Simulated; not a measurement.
Reactions of `BC#CN`.

Computed with an electronic-structure code on PBE0-D4/def2-TZVP structures; ΔE is electronic, products minus reactants. CBS: MP2 limit from def2 TZ/QZ plus the TZ coupled-cluster correction, frozen cores. This one scheme is used for every species. Functionals use def2-TZVPP. def2 core potentials past Kr. For As, Te outer-core shells are correlated without core-valence functions, which leaves a few kJ/mol of doubt a bond. Scalar relativity is left out up to krypton. Each species was taken in one conformer, which may not be the lowest.

```tsv
reaction	ωB97M-V (kcal/mol)	CCSD(T)/CBS(def2) (kcal/mol)
`BC#CN` + NH₃ → `NC#CN` + BH₃	38.1	38.5
`BC#CN` + `[SiH3]C[AsH2]` → `B[AsH]C[SiH3]` + `C#CN`	16.9	13.6
`BC#CN` + `[NH2][AlH][OH]` → `B[O][AlH][NH2]` + `C#CN`	-13.0	-14.0
`BC#CN` + `C=C(O)[SiH3]` → `BOC(=C)[SiH3]` + `C#CN`	-12.5	-14.2
`BC#CN` + `CN[SiH3]` → `BN(C)[SiH3]` + `C#CN`	-13.8	-15.7
`BC#CN` + HCl → `BCl` + `C#CN`	-1.4	-2.8
`BC#CN` + `Cl[SiH]1N[SiH2]1` → `BN1[SiH2][SiH]1Cl` + `C#CN`	-6.1	-7.7
`BC#CN` + H₂Te → `NC#C[TeH]` + BH₃	28.2	25.2
```

Largest T1 diagnostic: 0.015, for `BC#CN`.

Wall-clock times of runs on species here (2 to 12 atoms): PBE0-D4/def2-TZVPP single point (19 runs), 0.2 to 5.5 s each; PBE0-D4/def2-TZVP vibrational analysis (17 runs), 1.5 s to 3.8 min each. They ran on 2 to 4 threads of various AMD EPYC and Arm Neoverse processors (where recorded). Some hosts were shared with other jobs. The program was a development build.
